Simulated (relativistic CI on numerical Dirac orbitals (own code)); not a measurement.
# Sensitivity of the levels of Rf LXXXII to α and to the nuclear radius

These numbers are calculated, not measured: Dirac-Coulomb-Breit CI, separate exchange-only KLI orbitals for each configuration, derivatives by finite differences, unscaled Slater integrals, QED left out (own radial code, finite nucleus).

CI space (outside the closed core [Ne]): 3s2 3p6 3d5, 3s2 3p5 3d6, 3s2 3p4 3d7, 3s 3p6 3d6, 3p6 3d7, 3s 3p5 3d7, 3s2 3p6 3d4 4s, 3s2 3p6 3d3 4s2. Levels of other configurations are missing.

With x = (α/α₀)² − 1 an excitation energy changes as ω = ω₀ + qx; K = 2q/ω₀ is the relative enhancement. Terms are leading LS components, so labels can repeat. The field-shift factor is F = δν/δ⟨r²⟩ for the transition from the lowest level.

Lowest level 3s2 3p6 3d5 2D_5/2.

```tsv
Level	ω₀ (cm⁻¹)	q (cm⁻¹)	K	F (GHz/fm²)
3s2 3p6 3d5 6S_5/2	2682406	2.967e+06	2.21	449
3s2 3p6 3d5 2H_11/2	2801393	2.898e+06	2.07	452
3s2 3p6 3d5 4G_7/2	2807322	2.941e+06	2.1	450
3s2 3p6 3d5 4D_3/2	2847768	2.97e+06	2.09	451
3s2 3p6 3d5 2G_9/2	2893828	2.931e+06	2.03	453
3s2 3p6 3d5 2D_5/2	2956409	2.951e+06	2	453
3s2 3p6 3d5 2F_7/2	3005630	2.949e+06	1.96	454
3s2 3p6 3d5 2S_1/2	3042112	2.99e+06	1.97	455
3s2 3p6 3d5 2D_3/2	3272304	3.002e+06	1.83	469
3s2 3p6 3d5 6S_5/2	5479548	5.935e+06	2.17	897
3s2 3p6 3d5 4G_11/2	5569490	5.873e+06	2.11	901
3s2 3p6 3d5 4D_7/2	5587605	5.916e+06	2.12	898
3s2 3p6 3d5 4G_9/2	5602707	5.891e+06	2.1	898
```

At this charge energies of transitions that change n are usually good to better than 1 %, and those within a shell (Δn = 0) to a few per cent.
